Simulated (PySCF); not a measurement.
Nuclear repulsion and electron count by hand

System: F$_{2}$Si, triplet, at a GFN2-xTB geometry (the spin is typed, not shown lowest). Level: BHANDHLYP/cc-pVDZ run with PySCF. Sums are taken with unrounded values, so a last digit can differ.

Coordinates (Å):

```
atom         x         y         z
----  --------  --------  --------
Si1   -0.03270  -0.01544   0.55307
F2     1.10572  -0.70625  -0.38635
F3    -1.05486   0.73027  -0.47399
```

**Question.** Work out the nuclear repulsion energy and the numbers of alpha and beta electrons.

**Answer.** In atomic units each pair adds Z_i Z_j / r_ij, with r in bohr (1 bohr = 0.529177 Å).
| pair | r (Å) | r (bohr) | Z_i Z_j | term (Eh) |
|---|---|---|---|---|
| Si1-F2 | 1.6296 | 3.0796 | 126 | 40.9147 |
| Si1-F3 | 1.6296 | 3.0796 | 126 | 40.9147 |
| F2-F3 | 2.5960 | 4.9058 | 81 | 16.5111 |
The sum is 98.3405 Eh; PySCF gives 98.3405 Eh. The atomic numbers add up to 32, so at charge +0 there are 32 electrons; multiplicity 3 means 2 unpaired, so 17 alpha and 15 beta.
